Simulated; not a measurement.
Reactions of H$_{2}$ISb, SMILES `[SbH2][I]`.

Program: an electronic-structure code. Geometries: PBE0-D4/def2-TZVP. ΔE: electronic, gas phase. CBS: MP2 limit from def2 TZ/QZ plus the TZ coupled-cluster correction, frozen cores. This one scheme is used for every species, atoms too. Open shells (•) are unrestricted, without spin–orbit coupling. Spin–orbit coupling would lower the free atoms: strongly for I. def2 core potentials past Kr. For Ga, Ge, I, Sb outer-core shells are correlated without core-valence functions, so the limit isn't a true one: a few kJ/mol of doubt a bond, and 10 to 20 or more in all where bonds break to atoms. Scalar relativity is left out up to krypton. One conformer a species, not always the lowest.

(1) Order these by ΔE at CCSD(T)/CBS, lowest first. (An estimate is asked.)
A. `[SbH2][I]` + `CCN` → `CC[NH][SbH2]` + HI
B. `[SbH2][I]` → I• + `[SbH2]`•
C. `[SbH2][I]` + `[OH][GaH2]` → `[GaH2][O][SbH2]` + HI
D. `[SbH2][I]` + `CC(N)O` → `C[CH](N)[SbH2]` + `OI`
E. `[SbH2][I]` → 2 H• + I• + Sb•
F. `[SbH2][I]` + `N[B]([SiH3])[GeH3]` → `N[B]([SiH3])[SbH2]` + `[GeH3][I]`

Largest T1 diagnostic: 0.016, for `[GaH2][O][SbH2]`.

Answers

(1) F (-2.7 kJ/mol), C (+89.1 kJ/mol), A (+107.0 kJ/mol), D (+220.5 kJ/mol), B (+257.4 kJ/mol), E (+787.0 kJ/mol).

Wall-clock times of runs on species here (2 to 12 atoms): PBE0-D4/def2-TZVP relaxation (13 runs), 2 s to 2 min each; PBE0-D4/def2-TZVP vibrational analysis (10 runs), 2.1 s to 2.1 min each. They ran on 2 to 4 threads of various Arm Neoverse and Intel Xeon processors (where recorded). Some hosts were shared with other jobs. The program was a development build.
